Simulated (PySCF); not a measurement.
Ligands exchanged one at a time, Al N(CH3)2-I. Gas-phase values, no solvent. One relaxed conformer stands for each flexible species; it need not be the lowest. Strings in code marks are SMILES.

The brightest of the four lowest singlets (TDA) from two functionals at the same geometries (B3LYP-D3(BJ)/def2-SVP), both in PySCF: PBE-D3(BJ)/def2-TZVP and M06-2X/def2-TZVP. Excitations are Tamm–Dancoff values on a coarser integration grid. The basis has no diffuse functions, so Rydberg states are missing or too high.

```json
[
 {"species": "0 of 3 N(CH3)2 replaced by I (`C[N](C)[Al]([N](C)C)[N](C)C`)", "PBE-D3(BJ)/def2-TZVP (eV)": "4.98", "M06-2X/def2-TZVP (eV)": "5.99"},
 {"species": "1 of 3 N(CH3)2 replaced by I (`C[N](C)[Al]([I])[N](C)C` (C–N–Al–I torsion -20°, I–Al–N–C torsion -20°))", "PBE-D3(BJ)/def2-TZVP (eV)": "4.67", "M06-2X/def2-TZVP (eV)": "5.62"},
 {"species": "2 of 3 N(CH3)2 replaced by I", "PBE-D3(BJ)/def2-TZVP (eV)": "4.59", "M06-2X/def2-TZVP (eV)": "5.51"}
]
```

Over these rows, drawn at random from the members with no instability flagged (it was tested for open shells, ions and some series alone), PBE minus M06-2X: mean -0.96 eV, from -1.00 eV to -0.92 eV.
